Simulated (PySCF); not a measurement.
**MP2, SCS-MP2 and SOS-MP2 from spin components**

System: silane (H4Si), singlet, at a GFN2-xTB geometry. Level: MP2/def2-TZVP (PySCF). Sums are taken with unrounded values, so a last digit can differ.

Input for PySCF:
```python
from pyscf import gto, scf, mp

mol = gto.M(
    atom='''
Si   -0.00000000    0.00000000   -0.00000000
H     0.85687118    0.83207387    0.84090169
H    -0.85685565   -0.82713035    0.84578045
H    -0.82961346    0.85438800   -0.84584481
H     0.82959793   -0.85933152   -0.84083733
''',
    basis='def2-tzvp',
    verbose=5,
)

mf = scf.RHF(mol)
mf.kernel()

pt = mp.MP2(mf)
pt.kernel()
print('E(MP2) = %.10f' % pt.e_tot)
```

It gave an SCF energy of -291.257600 Eh, a same-spin correlation energy of -0.043929 Eh and an opposite-spin one of -0.190916 Eh.

**Question.** Work out the MP2, SCS-MP2 (6/5 and 1/3) and SOS-MP2 (1.3 and 0) correlation and total energies.

**Answer.** MP2: -0.190916 + (-0.043929) = -0.234844 Eh, total -291.492445 Eh, as the program printed. SCS-MP2: 1.2 × (-0.190916) + (-0.043929)/3 = -0.243742 Eh, total -291.501342 Eh. SOS-MP2: 1.3 × (-0.190916) = -0.248190 Eh, total -291.505791 Eh. Opposite spins carry 81 % of the MP2 correlation; same-spin pairs are already kept apart by exchange.
